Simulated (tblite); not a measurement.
C4H4F3NO.
Bonds: C1–C2 (double), C2–C3, C3–N4, C3–O5 (double), C2–C6, C6–F7, C6–F8, C6–F9. Hydrogens: H10, H11 on C1; H12, H13 on N4.

Computed with GFN2-xTB (tblite), gas phase: nudged elastic band of 9 images (0 to 8), spring 0.2 eV/Å², climbing image at the end, force threshold 0.05 eV/Å. No saddle search or frequency run followed, so the top image need not be a first-order saddle, and its height can exceed the method's true barrier by a kcal/mol or more.

Path: rotation about C2–C6 (fully substituted alkene carbon, CF3 carbon), followed by the dihedral C3–C2–C6–F9, from 59° to 179°. Start geometry (image 0):
```
atom  x, y, z in Å
C1     -0.873    1.654   -0.019
C2     -0.300    0.457   -0.027
C3      1.098    0.300    0.514
N4      1.633   -0.936    0.462
O5      1.693    1.251    0.968
C6     -1.023   -0.746   -0.567
F7     -2.257   -0.467   -0.996
F8     -0.378   -1.311   -1.609
F9     -1.153   -1.726    0.351
H10    -1.867    1.833   -0.390
H11    -0.316    2.487    0.378
H12     1.174   -1.748    0.091
H13     2.565   -1.046    0.826
```

The first guess turns that dihedral rigidly in even steps and adds one set of random displacements (0.04 Å standard deviation a coordinate) to every inner image. Energies of the images above image 0 (eV) in the early part of the optimisation:

```json
{"iteration": "0", "1": "0.871", "2": "1.046", "3": "1.321", "4": "1.454", "5": "1.280", "6": "1.021", "7": "0.871", "8": "0.000"}
{"iteration": "10", "1": "0.062", "2": "0.183", "3": "0.321", "4": "0.371", "5": "0.296", "6": "0.151", "7": "0.045", "8": "0.000"}
{"iteration": "20", "1": "0.037", "2": "0.107", "3": "0.167", "4": "0.187", "5": "0.161", "6": "0.096", "7": "0.028", "8": "0.000"}
{"iteration": "30", "1": "0.026", "2": "0.072", "3": "0.111", "4": "0.124", "5": "0.108", "6": "0.068", "7": "0.023", "8": "0.000"}
```

Task: Where does the band end, and how far was the first guess from it?

Result: Final energies, images 1 to 8: 0.022, 0.065, 0.101, 0.114, 0.099, 0.062, 0.020, 0.000 eV. The highest point drops from 1.45 eV (image 4) to 0.114 eV (image 4), by 1.34 eV. Image 4 moved by 0.14 Å rms, its dihedral from 118° to 121°. The end images are fixed. The true force on the top image ends at 0.050 eV/Å, and the largest on any image at 0.06 eV/Å; away from the top, the method drives only the force across the path to zero. The last saved iteration is 40.

The cost below is that of the whole band run. Time: 2.2 s wall; peak memory 0.18 GiB. Hardware: one thread of an Arm Neoverse V1, shared host with 32 logical CPUs at a one-minute load of 11.
